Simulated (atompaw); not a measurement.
## How hard is this Zn PAW (atompaw) potential?

zinc (Zn), PAW, made with atompaw 4.2.0.5 (LDA (PW92), scalar-relativistic). Core [Ar], reference 3d10 4s1 4p1. Waves: 4s (bound): rc 2.30 bohr; 4s channel at 1.1 Ry: rc 2.30 bohr; 4p (bound): rc 2.30 bohr; 4p channel at 0.25 Ry: rc 2.30 bohr; 3d (bound): rc 1.30 bohr; 3d channel at 0.3 Ry: rc 1.30 bohr. Local part: troulliermartins scheme with l = 3 at 0 Ry, radius 1.75 bohr. Core correction: smooth core density matched at 2.30 bohr. Augmentation charge: sinc compensation charge, radius 1.80 bohr; PAW radius 2.30 bohr; waves and projectors: custom rrkj gramschmidtortho.

The pseudo-atom Hamiltonian at the reference potential is diagonalised in spherical Bessel functions j_l(qr) that vanish at 20 bohr, with q² up to the cutoff. All-electron valence levels (Ry): 4s -0.5616, 4p -0.1657, 3d -0.9259.

Question: How do the lowest levels (Ry) of each channel move with the cutoff, and are there ghosts?

Answer:

```
cutoff (Ry)     s #1     s #2     p #1     d #1    d #2    f #1  Σ f·Δε (mRy)
          8  -0.5616  -0.0310  -0.1655   0.0387  0.1178  0.0976        9646.1
         18  -0.5616  -0.0310  -0.1657   0.0056  0.0630  0.0976        9314.8
         35  -0.5616  -0.0310  -0.1657  -0.7431  0.0421  0.0976        1828.0
         60  -0.5616  -0.0310  -0.1657  -0.9242  0.0416  0.0976          17.2
        100  -0.5616  -0.0310  -0.1657  -0.9257  0.0416  0.0976           2.0
        160  -0.5616  -0.0310  -0.1657  -0.9259  0.0416  0.0976           0.3
        400  -0.5616  -0.0310  -0.1657  -0.9259  0.0416  0.0976           0.0
```

Result: no extra level below or beside the all-electron valence levels (s, p, d, f tested); 10 mRy is reached at 70 Ry and 1 mRy at 120 Ry.

Cost: the atompaw run behind this took 5.5 s (wall time) on one thread (processor not recorded).
